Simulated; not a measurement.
The bohrium ion Bh35+, 72 electrons, occupied as [Xe] 4f14 5d2 6s2 (not the ground configuration). Method: Dirac Kohn-Sham, PBE, spin-unpolarised, spherical densities, point nucleus; open shells are shared between the two j in proportion to 2j + 1; computed with a radial shooting solver on a logarithmic mesh with Libxc functionals.

Unscreened Slater integrals over Kohn-Sham orbitals (hartree). Large and small components are both included.

F0(6s1/2,6s1/2): 1.1256
F0(6s1/2,5d5/2): 1.2710
G2(6s1/2,5d5/2): 0.22574
F0(6s1/2,5d3/2): 1.2807
G2(6s1/2,5d3/2): 0.20405
F0(6s1/2,5p3/2): 1.2892
G1(6s1/2,5p3/2): 0.16932
F0(5d5/2,5d5/2): 1.5706
F2(5d5/2,5d5/2): 0.82674
F4(5d5/2,5d5/2): 0.57365
F0(5d5/2,5d3/2): 1.5921
F2(5d5/2,5d3/2): 0.83634
G2(5d5/2,5d3/2): 0.83091
G4(5d5/2,5d3/2): 0.57686
F0(5d5/2,5p3/2): 1.6111
F2(5d5/2,5p3/2): 0.85029
G1(5d5/2,5p3/2): 1.0785
G3(5d5/2,5p3/2): 0.68968
F0(5d3/2,5d3/2): 1.6151
F2(5d3/2,5d3/2): 0.84900
F0(5d3/2,5p3/2): 1.6351
F2(5d3/2,5p3/2): 0.86481
G1(5d3/2,5p3/2): 1.0956
G3(5d3/2,5p3/2): 0.70271
F0(5p3/2,5p3/2): 1.6571
F2(5p3/2,5p3/2): 0.88568

Cost: the run behind this took 0.22 s of wall time on one thread (processor not recorded).
